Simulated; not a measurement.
All-electron atom: Pa in [Rn] 5f2 6d1.5 7s1.5 (fractional occupations, a model configuration).

Calculated with a radial shooting solver on a logarithmic mesh with Libxc functionals: non-relativistic Kohn-Sham, LDA (Slater exchange, Perdew-Wang correlation), spin-polarised, spherical densities, point nucleus; open shells are filled with parallel spins first (spin-orbit coupling, left out, can overturn this in heavy ions); relativity is left out, which matters for an element this heavy.

Energy parts (hartree):
total: -25001.2981
kinetic: 24994.2493
electron-nucleus: -59324.7294
Hartree: 9746.7313
exchange-correlation: -417.5493

Orbitals (lengths in bohr, moments of r in powers of bohr; r(90%) holds 90 % of the orbital's charge):
orbital  occ.  eigenvalue (hartree)  r(90%)      <r^2>      <r>
1s up       1             -3606.294  0.0295  0.0003692  0.01663
1s down     1             -3606.293  0.0295  0.0003692  0.01663
2s up       1             -623.8303   0.107   0.005675  0.06961
2s down     1             -623.8287   0.107   0.005675  0.06961
2p up       3             -603.4299  0.0946   0.004167  0.05870
2p down     3             -603.4288  0.0946   0.004167  0.05870
3s up       1             -156.4305   0.252    0.03428   0.1735
3s down     1             -156.4218   0.252    0.03428   0.1735
3p up       3             -146.4491   0.245    0.03128   0.1646
3p down     3             -146.4411   0.245    0.03128   0.1646
3d up       5             -127.7437   0.220    0.02369   0.1427
3d down     5             -127.7373   0.220    0.02369   0.1427
4s up       1             -39.02669   0.529     0.1551   0.3715
4s down     1             -39.02141   0.529     0.1551   0.3714
4p up       3             -34.44522   0.534     0.1559   0.3711
4p down     3             -34.43972   0.534     0.1559   0.3710
4d up       5             -25.89574   0.543     0.1554   0.3678
4d down     5             -25.88954   0.543     0.1553   0.3678
4f up       7             -14.06943   0.551     0.1483   0.3562
4f down     7             -14.06113   0.551     0.1482   0.3561
5s up       1              -8.44016    1.09     0.6640   0.7713
5s down     1              -8.40557    1.09     0.6628   0.7705
5p up       3              -6.68752    1.15     0.7281   0.8059
5p down     3              -6.65081    1.14     0.7265   0.8050
5d up       5              -3.63976    1.31     0.9236   0.9023
5d down     5              -3.59846    1.31     0.9210   0.9010
6s up       1              -1.27136    2.45      3.308    1.721
6s down     1              -1.22494    2.45      3.319    1.724
6p up       3              -0.78500    2.81      4.255    1.944
6p down     3              -0.74051    2.82      4.279    1.949
5f up       2              -0.30067    2.20      2.319    1.378
5f down     0              -0.25334    2.21      2.340    1.381
6d up     1.5              -0.13439    4.78      11.11    3.066
7s up       1              -0.12747    6.86      24.99    4.710
7s down   0.5              -0.10404    7.32      28.01    4.974
6d down     0              -0.09812    5.09      12.34    3.204

The highest occupied level is 7s down at -2.831 eV. The configuration is held as typed, so some empty levels lie below it. Spin moment in Bohr magnetons: 4. Summed over all electrons, <r^2> = 112.8 bohr^2, which gives a Langevin (diamagnetic) susceptibility term of -89.4 x 10^-6 cm^3/mol. Virial ratio -V/T = 2.00028. The spin density at the nucleus is 3.738 e/bohr^3 (1s 0.004, 2s -0.108, 3s -0.199, 4s -0.008, 5s -1.176, 6s 0.460, 7s 4.765). The electron density at the nucleus is 5.43e+05 e/bohr^3.

Time and hardware: the run behind this needed 0.36 s on one thread (processor not recorded).
